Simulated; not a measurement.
`CC(C)(C)[O][Ge][Cl]` + HBr → `[Cl][Ge][Br]` + `CC(C)(C)O`  (ligand exchange at a Ge–O bond)

Calculated with an electronic-structure code (gas phase, PBE0-D4/def2-TZVP geometries, no zero-point term in ΔE). CBS: MP2 limit from def2 TZ/QZ plus the TZ coupled-cluster correction, frozen cores. Functionals use def2-TZVPP. For Br, Ge outer-core shells are correlated without core-valence functions, which leaves a few kJ/mol of doubt a bond. Scalar relativity is left out up to krypton. One conformer a species, not always the lowest.

Problem. Is it downhill or uphill in electronic energy at CCSD(T)/CBS, and by how much? (Best estimate.)

Solution. The program gave: Downhill: ΔE = -0.34 eV.

Problem. What do these levels give: BLYP-D4, ωB97M-V, PBE-QIDH, PBE0, CAM-B3LYP, HF/def2-SVP? (Best estimate.)

Solution. Computed: BLYP-D4 -0.30, ωB97M-V -0.36, PBE-QIDH -0.42, PBE0 -0.53, CAM-B3LYP -0.38, HF/def2-SVP -0.43 eV.

Largest T1 diagnostic among the species: 0.013.

At CCSD(T), def2-SVP lies +0.17 eV from the extrapolated value and def2-TZVPP +0.06 eV. From PBE to PBE0 (25 % exact exchange), in def2-TZVPP and without D4, ΔE moves by −0.03 eV. The D4 term adds +0.14 eV with B3LYP and +0.08 eV with PBE0; it sums over pairs of atoms, weighted by their polarisabilities, and B3LYP, whose exchange is more repulsive, gets the larger term.

B3LYP here is the variant with VWN-RPA as its local correlation; programs differ in this.

Wall-clock times of runs on species here: PBE0-D4/def2-TZVP vibrational analysis (3 runs), 3.5 s to 2.3 min each. They ran on 2 to 4 threads of AMD EPYC 7R13 (where recorded), plus one NVIDIA H100 GPU for one of the runs. Some shared hosts and GPUs; development build.
